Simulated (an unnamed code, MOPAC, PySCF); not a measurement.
Two conformers of C2H5BO (SMILES C=CBO), B3LYP-D3(BJ)/def2-TZVP minima.
Conformer 1 (charge 0, multiplicity 1):
```xyz
9

C      1.617    -0.073    -0.018
C      0.384    -0.417    -0.399
B     -0.868     0.247     0.215
O     -2.099    -0.146    -0.213
H      1.777     0.688     0.739
H      2.510    -0.526    -0.436
H      0.272    -1.185    -1.162
H     -0.767     1.096     1.057
H     -2.825     0.315     0.218
```
Conformer 2 (charge 0, multiplicity 1):
| atom | x (Å) | y (Å) | z (Å) |
|---|---|---|---|
| C | 1.2984 | 0.2125 | 0.2914 |
| C | 0.4120 | -0.2796 | -0.5769 |
| B | -1.1167 | -0.3944 | -0.2884 |
| O | -1.7613 | 0.4209 | 0.5849 |
| H | 1.0012 | 0.5879 | 1.2672 |
| H | 2.3632 | 0.2440 | 0.0894 |
| H | 0.7967 | -0.6764 | -1.5135 |
| H | -1.7948 | -1.2210 | -0.8199 |
| H | -1.1987 | 1.1059 | 0.9657 |

No zero-point or thermal terms.

Correlated levels freeze the cores. CBS: X⁻³ extrapolation of the correlation energy, Hartree–Fock from the larger set. Rows in 3-21G, STO-3G carry no dispersion term and start afresh at each structure. The state reached by AM1, PM3 isn't checked.

Programs: unnamed code (Gaussian basis) for Hartree–Fock, density functionals and correlated methods; MOPAC for AM1, PM3 (differences of heats of formation); PySCF for 3-21G rows, STO-3G rows, the dispersion terms. Each number belongs to the level named beside it.

```csv
level,electronic energy of conformer 2 less that of conformer 1 (meV)
AM1,-61.2
PM3,-78.3
HF/STO-3G,36.0
revPBE-D3(BJ)/def2-TZVPP,95.4
r2SCAN-D3(BJ)/def2-TZVPP,107.7
B3LYP/3-21G,113.4
wB97M-V/def2-TZVPP,106.3
CCSD(T)/cc-pVDZ,110.0
"MP2/CBS(cc-pVTZ, cc-pVQZ) + ΔCCSD(T)/cc-pVTZ",?
```

Question: Fill in the missing entries.

Answer: 
- MP2/CBS(cc-pVTZ, cc-pVQZ) + ΔCCSD(T)/cc-pVTZ, electronic energy of conformer 2 less that of conformer 1 (meV): 101.6

The unnamed code is a first-principles code.
